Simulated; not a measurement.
Reactions of C$_{3}$H$_{7}$AlCl$_{2}$ (`C[CH](C)[Al]([Cl])[Cl]`).

Gas-phase electronic energies from the program, PBE0-D4/def2-TZVP geometries. CCSD(T)/CBS adds triple-zeta CCSD(T) − MP2 to the extrapolated MP2 energy (def2 sets, frozen cores). This one scheme is used for every species. Triplets are unrestricted, without spin–orbit coupling. For Se outer-core shells are correlated without core-valence functions, which leaves a few kJ/mol of doubt a bond. Scalar relativity is left out up to krypton. One conformer a species, not always the lowest.

(1) Order these by ΔE at CCSD(T)/CBS, lowest first. (Estimate.)
A. `C[CH](C)[Al]([Cl])[Cl]` + `BO` → `B[O][Al]([Cl])[Cl]` + `CCC`
B. `C[CH](C)[Al]([Cl])[Cl]` → `C[CH2][Al]([Cl])[Cl]` + `[CH2]` (triplet)
C. `C[CH](C)[Al]([Cl])[Cl]` + `CN(C)N[SiH3]` → `C[N](C)[Al]([Cl])[Cl]` + `CC(C)N[SiH3]`
D. `C[CH](C)[Al]([Cl])[Cl]` + `CCC` → `C[CH](C)[Al]([Cl])[CH](C)C` + HCl
E. `C[CH](C)[Al]([Cl])[Cl]` + `[AlH2][SeH]` → `C[Se][AlH2]` + `C[CH2][Al]([Cl])[Cl]`
F. `C[CH](C)[Al]([Cl])[Cl]` + `O[Si]F` → `CC(C)O[Si]F` + `[Cl][AlH][Cl]`
G. `C[CH](C)[Al]([Cl])[Cl]` + `C[SeH]` → `C[Se][Al]([Cl])[Cl]` + `CCC`
H. `C[CH](C)[Al]([Cl])[Cl]` + `C#N` → `N#[C][Al]([Cl])[Cl]` + `CCC`

Largest T1 diagnostic: 0.015, for `O[Si]F`.

## Answers

(1) C (-189.1 kJ/mol), A (-141.4 kJ/mol), G (-132.8 kJ/mol), H (-72.0 kJ/mol), E (+1.9 kJ/mol), F (+49.6 kJ/mol), D (+185.5 kJ/mol), B (+426.0 kJ/mol).

Wall-clock times of runs on species here (2 to 22 atoms): PBE0-D4/def2-TZVP relaxation (20 runs), 0.65 s to 3.3 min each on 2 to 4 threads, plus one NVIDIA H100 GPU for one of the runs; PBE0-D4/def2-TZVP vibrational analysis (17 runs), 1.5 s to 6 min each on 2 to 4 threads. They ran on various AMD EPYC, Arm Neoverse and Intel Xeon processors (where recorded). Some hosts and some GPUs were shared with other jobs. The program was a development build.
